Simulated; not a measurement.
The same ligand exchange along the group B, Al, Ga, In.

Calculated with an electronic-structure code (gas phase, PBE0-D4/def2-TZVP geometries, no zero-point term in ΔE). CCSD(T)/CBS adds triple-zeta CCSD(T) − MP2 to the extrapolated MP2 energy (def2 sets, frozen cores). This one scheme is used for every species. Functionals use def2-TZVPP. def2 core potentials past Kr. For Ga, In outer-core shells are correlated without core-valence functions, which leaves a few kJ/mol of doubt a bond. Scalar relativity is left out up to krypton. One conformer a species, not always the lowest.

| reaction | B2PLYP (kJ/mol) | PBE-D4 (kJ/mol) | MP2/CBS(def2) (kJ/mol) |
| --- | --- | --- | --- |
| `FB(F)[SiH3]` + CH₃OH → `COB(F)F` + SiH₄ | -160 | -141 | -159 |
| `[F][Al]([F])[SiH3]` + CH₃OH → `C[O][Al]([F])[F]` + SiH₄ | -122 | -93 | -126 |
| `[F][Ga]([F])[SiH3]` + CH₃OH → `C[O][Ga]([F])[F]` + SiH₄ | -12 | 10 | -13 |
| `[F][In]([F])[SiH3]` + CH₃OH → `C[O][In]([F])[F]` + SiH₄ | 46 | 60 | 47 |

Question: Give the CCSD(T)/CBS values in the same order. (An estimate is asked.)

Answer: the program gave: -155, -116, -6, 47 kJ/mol.

Largest T1 diagnostic: 0.017, for `C[O][In]([F])[F]`.

Wall-clock times of runs on species here (5 to 8 atoms): PBE-D4/def2-TZVPP single point (10 runs), 0.6 to 7 s each; PBE0-D4/def2-TZVP vibrational analysis (10 runs), 9 s to 5.2 min each. They ran on 2 to 4 threads of AMD EPYC 7R13 or Arm Neoverse N1 (where recorded). Some hosts were shared, and the program was a development build.
